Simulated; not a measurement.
System: SnH$_{2}$, net charge 2, singlet state. SMILES: [H][H+2].[Sn]
Geometry from a B3LYP-D3(BJ)/def2-TZVP optimisation:
```
Sn
H 1 2.4750
H 2 0.7746 1 81.00
```
Charge +2, spin multiplicity 1.

Wanted: vertical ionisation energy (to the doublet state of charge +3; each state is the SCF solution reached for its spin), in eV. Valence correlation only, unless marked. Open shells are spin-unrestricted. No spin-orbit coupling. Frozen are the shells of the preceding noble gas and the d and f shells that filled before the atom's block. Past Kr the def2 sets carry scalar-relativistic core potentials. CBS marks a two-point X^-3 extrapolation of the correlation energy; Hartree-Fock from the larger set.

```csv
level,program,vertical ionisation energy (eV)
HF/def2-SVPD,unnamed code,25.99
```

What does CCSD(T)/CBS(def2-TZVPPD,def2-QZVPPD) give?

26.99 eV, so HF/def2-SVPD differs from it by -1.00 eV.
